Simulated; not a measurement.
Species: Hg4+. Configuration: [Xe] 4f14 5d8. Calculated with a radial shooting solver on a logarithmic mesh with Libxc functionals: scalar-relativistic Kohn-Sham, LDA (Slater exchange, VWN5 correlation), spin-polarised, spherical densities, point nucleus; open shells are filled with parallel spins first (spin-orbit coupling, left out, can overturn this in heavy ions).

X-ray form factor f0, the Fourier transform of the density (f0(0) = 76):

sin(theta)/lambda (1/angstrom),f0 (electrons)
0.05,75.383
0.1,73.617
0.15,70.928
0.2,67.621
0.25,64.004
0.3,60.333
0.4,53.465
0.5,47.630
0.6,42.782
0.8,35.098
1,29.059
1.25,23.262
1.5,19.256
2,14.878

The run behind this took 0.23 s of wall time on one thread (processor not recorded).
